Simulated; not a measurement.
Total energies of C6H6O4RuS (`C[S+](C)[Ru-5]([C]#[O+])([C]#[O+])([C]#[O+])[C]#[O+]`).

```xyz
18

C     1.6701   -0.9999    1.2183
S     1.1943   -0.2748   -0.3566
C     1.8246    1.3900   -0.1048
Ru   -1.2349   -0.2085   -0.5210
C    -2.2271   -1.6580    0.2066
O    -2.9045   -2.4847    0.6157
C    -1.1059   -1.1450   -2.2067
O    -1.0195   -1.6958   -3.1968
C    -1.3314    0.7212    1.1556
O    -1.3427    1.2714    2.1530
C    -2.0386    1.2701   -1.4058
O    -2.6082    2.1195   -1.9195
H     1.3180   -2.0302    1.2108
H     1.2071   -0.4669    2.0492
H     2.7569   -0.9831    1.3170
H     1.3569    1.8575    0.7620
H     1.5765    1.9600   -0.9988
H     2.9082    1.3573    0.0219
```

Charge 0, multiplicity 1. Correlated methods include outer-core shells of Ru, which these sets cover unevenly. Ru takes the def2 core potential. Geometry: relaxed with PBE0-D4/def2-TZVP. It is one conformer, not always the lowest. Basis def2-TZVPP.

RPA on PBE orbitals: Hartree–Fock energy of these orbitals -1021.91867 Eh, correlation -4.09300 Eh (frozen core).

```json
{"functional": "LDA (SPW92)", "energy without D4 (Eh)": "-1020.87092", "D4 term (kJ/mol)": "–"}
{"functional": "revPBE", "energy without D4 (Eh)": "-1026.47338", "D4 term (kJ/mol)": "-171.9"}
{"functional": "BLYP", "energy without D4 (Eh)": "-1026.48605", "D4 term (kJ/mol)": "-138.9"}
{"functional": "r2SCAN", "energy without D4 (Eh)": "-1026.37347", "D4 term (kJ/mol)": "-18.3"}
{"functional": "B97M-V", "energy without D4 (Eh)": "-1026.42408", "D4 term (kJ/mol)": "–"}
{"functional": "B3LYP", "energy without D4 (Eh)": "-1026.65683", "D4 term (kJ/mol)": "-106.2"}
{"functional": "r2SCANh", "energy without D4 (Eh)": "-1026.30348", "D4 term (kJ/mol)": "-19.7"}
{"functional": "r2SCAN0", "energy without D4 (Eh)": "-1026.20289", "D4 term (kJ/mol)": "-21.7"}
{"functional": "HSE06 (plane-wave form)", "energy without D4 (Eh)": "-1025.82657", "D4 term (kJ/mol)": "-54.9"}
{"functional": "CAM-B3LYP", "energy without D4 (Eh)": "-1026.33686", "D4 term (kJ/mol)": "-60.3"}
{"functional": "LC-ωPBE", "energy without D4 (Eh)": "-1026.13475", "D4 term (kJ/mol)": "–"}
{"functional": "ωB97X-V", "energy without D4 (Eh)": "-1026.33406", "D4 term (kJ/mol)": "–"}
{"functional": "ωB97M-V", "energy without D4 (Eh)": "-1026.34129", "D4 term (kJ/mol)": "–"}
{"functional": "PBE-QIDH", "energy without D4 (Eh)": "-1025.65277", "D4 term (kJ/mol)": "–"}
```

Task: Give the same for PBE, PBE0, BHLYP, B2PLYP. (Estimate.)

Result: The calculation gave: 
```tsv
functional	energy without D4 (Eh)	D4 term (kJ/mol)
PBE	-1025.89818	-66.5
PBE0	-1025.85923	-58.1
BHLYP	-1026.14822	-87.0
B2PLYP	-1026.03874	–
```

B3LYP takes the VWN-RPA correlation (the form of Gaussian; ORCA's B3LYP/G). HSE06 is the plane-wave form, built on full-range PBE exchange. The double hybrids freeze the cores in their second-order part.

LC-ωPBE has ω = 0.4 bohr⁻¹.

Wall-clock times of runs on this molecule (18 atoms): PBE0-D4/def2-TZVPP single point, 8 s; B97M-V/def2-TZVPP single point, 12 s; LC-wPBE/def2-TZVPP single point, 21 s; wB97M-V/def2-TZVPP single point, 25 s; wB97X-V/def2-TZVPP single point, 35 s; PBE0-D4/def2-TZVP relaxation, 73 s. They ran on one NVIDIA H100 GPU, with 4 threads (processor not recorded). Some GPUs were shared with other jobs. The program was a development build.
